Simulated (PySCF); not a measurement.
C4H7BFN, SMILES CCC1=NCB1F.

The structure is a stationary point at PBE-D3(BJ)/def2-SVP. This is a generated structure with no PubChem entry under its InChIKey; it may be hypothetical. The values are those of a single conformer.

Level of theory: PBE-D3(BJ)/def2-SVP in PySCF.

No scaling factor is applied to the harmonic values.

Computed normal modes with their intensities:
| mode | ν (cm⁻¹) | IR (km/mol) | moving atoms (share of kinetic energy) |
|---|---|---|---|
| 1 | 42 | 0.2 | C 44 %, H 32 %, F 18 % |
| 2 | 143 | 5.3 | C 45 %, N 18 %, H 17 %, F 12 % |
| 3 | 164 | 11.5 | N 34 %, C 29 %, H 21 %, F 9 % |
| 4 | 177 | 0.3 | H 59 %, F 22 %, C 15 % |
| 5 | 256 | 0.7 | H 57 %, C 22 %, F 18 % |
| 6 | 382 | 0.6 | H 35 %, C 27 %, B 18 %, N 10 %, F 10 % |
| 7 | 424 | 9.7 | C 45 %, H 26 %, N 12 %, F 9 % |
| 8 | 576 | 1.1 | C 64 %, H 18 % |
| 9 | 616 | 8.8 | B 37 %, C 28 %, F 14 %, H 12 %, N 9 % |
| 10 | 671 | 7.7 | C 49 %, H 25 %, F 14 % |
| 11 | 776 | 3.3 | H 75 %, C 18 % |
| 12 | 822 | 11.8 | N 35 %, H 31 %, C 21 %, B 11 % |
| 13 | 837 | 49.8 | H 41 %, B 25 %, C 19 %, N 13 % |
| 14 | 942 | 16.5 | H 49 %, C 45 % |
| 15 | 998 | 15.5 | H 35 %, B 31 %, C 30 % |
| 16 | 1028 | 5.0 | H 65 %, C 28 % |
| 17 | 1040 | 2.7 | C 60 %, H 36 % |
| 18 | 1084 | 8.0 | H 75 %, C 15 % |
| 19 | 1132 | 13.7 | H 59 %, C 31 % |
| 20 | 1200 | 13.5 | H 60 %, C 30 % |
| 21 | 1248 | 38.0 | H 55 %, C 27 %, B 13 % |
| 22 | 1290 | 32.1 | H 44 %, C 42 % |
| 23 | 1342 | 2.5 | H 79 %, C 20 % |
| 24 | 1381 | 26.5 | H 79 %, C 11 %, B 8 % |
| 25 | 1393 | 3.6 | H 89 %, C 10 % |
| 26 | 1419 | 7.1 | H 89 % |
| 27 | 1422 | 182.8 | H 40 %, B 33 %, C 17 % |
| 28 | 1431 | 21.3 | H 79 %, C 11 % |
| 29 | 1585 | 47.3 | C 64 %, N 28 % |
| 30 | 2966 | 11.0 | H 95 % |
| 31 | 2977 | 22.1 | H 97 % |
| 32 | 3009 | 20.6 | H 95 % |
| 33 | 3026 | 5.3 | H 91 %, C 9 % |
| 34 | 3067 | 17.4 | H 91 %, C 9 % |
| 35 | 3074 | 14.8 | H 91 %, C 9 % |
| 36 | 3076 | 6.9 | H 90 %, C 10 % |
